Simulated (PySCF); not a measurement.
Isomers of C9H9OP, mass 164.039 u with the commonest isotopes. The calculation used PBE0/pcSseg-1 in PySCF (dipole) on a GFN2-xTB geometry, gas phase. One conformer each, none proved a minimum here; rigid rotors.

**Question.** Order these by out-of-plane moment Σ m c² = (Ia + Ib − Ic)/2, smallest first.
A. `O=[P@H]1C(C)=Cc2c1cccc2`
B. `[CH2:1]=[CH:2][c:3]1[cH:4][cH:5][c:6]([C:7]([CH3:8])=[O:9])[p:10][cH:11]1` with C1–C2–C3–C4 -156°, C5–C6–C7–C8 -176°
C. `[CH:1]#[C:2][c:3]1[p:4][c:5]([CH3:6])[o:7][c:8]1[CH:9]1[CH2:10][CH2:11]1` with O7–C8–C9–C10 34°

**Answer.** B (5.00 u·Å²), A (13.78 u·Å²), C (21.31 u·Å²).

**Question.** Order these by rotational constant C, largest first.
A. `[CH2:1]=[CH:2][c:3]1[cH:4][cH:5][c:6]([C:7]([CH3:8])=[O:9])[p:10][cH:11]1` with C1–C2–C3–C4 -156°, C5–C6–C7–C8 -176°
B. `CC1=Cc2ccccc2[P@H]1=O`
C. `[CH:1]#[C:2][c:3]1[p:4][c:5]([CH3:6])[o:7][c:8]1[CH:9]1[CH2:10][CH2:11]1` with O7–C8–C9–C10 34°

**Answer.** B (578.6 MHz), C (540.7 MHz), A (459.3 MHz).

**Question.** Order these by radius of gyration √(Σ m r²/M), largest first.
A. `[CH2:1]=[CH:2][c:3]1[cH:4][cH:5][c:6]([C:7]([CH3:8])=[O:9])[p:10][cH:11]1` with C1–C2–C3–C4 -156°, C5–C6–C7–C8 -176°
B. `[CH:1]#[C:2][c:3]1[p:4][c:5]([CH3:6])[o:7][c:8]1[CH:9]1[CH2:10][CH2:11]1` with O7–C8–C9–C10 34°
C. `c12c(C=C(C)[P@@H]2=O)cccc1`

**Answer.** A (2.596 Å), B (2.414 Å), C (2.326 Å).

```tsv
SMILES	point group	Ia (u·Å²)	Ib (u·Å²)	Ic (u·Å²)	κ	μa (D)	μb (D)	μc (D)
C#Cc1pc(C)oc1C1CC1	Cs	446.83	530.46	934.67	0.40	1.28	1.88	0.00
CC1=Cc2ccccc2[P@H]1=O	C1	256.51	644.46	873.40	-0.70	1.91	3.15	1.89
C=Cc1ccc(C(C)=O)pc1	C1	197.90	912.45	1100.35	-0.91	3.02	1.05	0.18
```

Timing: 3 timed runs behind this (PBE0/pcSseg-1 NMR shielding; inputs of 20 atoms) needed 40 s to 2.6 min of wall time each, on one thread of Intel Xeon 6975P-C or Intel Xeon Platinum 8259CL (where recorded). Some hosts were shared with other jobs, which can slow a run.
